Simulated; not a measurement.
Results at the PBE0-D4/def2-TZVP geometry: HOMO–LUMO gap (ωB97M-V/def2-TZVPP) 10.89 eV; LUMO energy (PBE/def2-TZVPP) -2.37 eV; HOMO–LUMO gap (B3LYP/def2-TZVPP) 6.27 eV.

Each molecule was computed in one conformer, which needn't be the lowest.

(1) Which molecule gave them?
A. `C1[NH][AlH][O]1`
B. `OB([SiH3])C(F)Cl`
C. `NC[SiH](O)O`
D. `FCO[SiH2]BCl`

## Answers

(1) B. The others give `NC[SiH](O)O`: 11.65, -0.32, 7.26; `FCO[SiH2]BCl`: 9.77, -3.23, 5.21; `C1[NH][AlH][O]1`: 10.32, -1.12, 5.99.

B3LYP here is the variant with VWN-RPA as its local correlation; programs differ in this.

Wall-clock time of a run on species here: PBE0-D4/def2-TZVP vibrational analysis, 54 s. It ran on 4 threads (processor not recorded). Development build of the program.
